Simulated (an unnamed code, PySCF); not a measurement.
Gas-phase reaction (SMILES): C[Si](C)(Cl)Cl [dichloro(dimethyl)silane] + Cl (HCl) → C[Si](Cl)(Cl)Cl [trichloro(methyl)silane] + C (CH4); hydrogen chloride cleaves one Si-C bond, a model of a ligand-exchange step.

Geometries: B3LYP-D3(BJ)/def2-TZVP minima from the unnamed code. Cores are frozen in the correlated levels unless marked. No spin-orbit coupling. Non-relativistic. CBS marks a two-point X^-3 extrapolation of the correlation energy; Hartree-Fock from the larger set. [CCSD(T)-MP2]/basis is that difference in the basis named. Thermal terms are rigid-rotor harmonic-oscillator values from B3LYP-D3(BJ) frequencies (unnamed code or PySCF) at 298.15 K and 1 atm. 1 Eh = 627.5095 kcal/mol.

```
species          E, RI-MP2/CBS(cc-pV(T+d)Z,cc-pV(Q+d)Z)+[CCSD(T)-MP2]/cc-pV(T+d)Z (unnamed code) (Eh)  E, PBE/def2-TZVPD (unnamed code) (Eh)  H - E (Eh)  G - E (Eh)
---------------  ------------------------------------------------------------------------------  -------------------------------  ----------  ----------
C[Si](C)(Cl)Cl                                                                      -1288.48667                      -1289.28218     0.08624     0.04545
Cl (HCl)                                                                             -460.37804                       -460.62833     0.01000    -0.01120
C[Si](Cl)(Cl)Cl                                                                     -1708.43868                      -1709.48229     0.05054     0.01081
C (CH4)                                                                               -40.46125                        -40.46301     0.04840     0.02728
```

Task: Work out ΔE and ΔH, ΔG, ΔS and the equilibrium constant at 298.15 K at the first level, then ΔH at the second.

Result: 
1. ΔE = [(-1708.43868) + (-40.46125)] - [(-1288.48667) + (-460.37804)] = -0.03522 Eh = -22.1 kcal/mol at RI-MP2/CBS(cc-pV(T+d)Z,cc-pV(Q+d)Z)+[CCSD(T)-MP2]/cc-pV(T+d)Z.
2. The terms H - E add up to 0.00270 Eh, so ΔH = (-0.03522 + (0.00270))×627.5095 = -20.4 kcal/mol.
3. The terms G - E add up to 0.00384 Eh, so ΔG = -19.7 kcal/mol, and ΔS = (0.00270 - (0.00384))×627509.5/298.15 = -2.4 cal/(mol K).
4. log10 K = -ΔG/(RT ln 10) = 14.4, with RT ln 10 = 1.3642 kcal/mol.
5. At PBE/def2-TZVPD the same steps give ΔE = -21.8 and ΔH = -20.1 kcal/mol, a shift of +0.3 from the first level.
6. These values are not checked against measurement here, since the tables used lack a sound gas-phase enthalpy of formation for at least one species.
